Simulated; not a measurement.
Task: Charge is removed step by step from the 3p down level of the argon ion Ar+, starting from [Ne] 3s2 3p(up 3, down 2). Code: a radial shooting solver on a logarithmic mesh with Libxc functionals. Model: non-relativistic Kohn-Sham, r2SCAN, spin-polarised, spherical densities, point nucleus; meta-GGA in the generalised Kohn-Sham scheme. At the starting occupation the eigenvalue is -21.818 eV. Estimate the energy to remove one whole electron from this level, the eigenvalue at the end, and how far E(n) bends from a straight line.

Result: Delta-SCF 27.794 eV; final eigenvalue -33.899 eV; the deviation from the straight line is -1.511 eV at 0.5 electron removed, the largest on the grid computed. Slater's transition state (half an electron removed) gives 27.761 eV. Integrating minus the eigenvalue over the occupation (Janak's theorem) gives 27.794 eV. The mean slope of the eigenvalue, de/dn, is 12.1 eV per electron. Ionisation energy of Ar+ in the NIST Atomic Spectra Database: 27.630 eV (measured).

Time and hardware: 9 timed runs behind this took 0.09 to 0.1 s of wall time each (median 0.09 s), on one thread (processor not recorded).
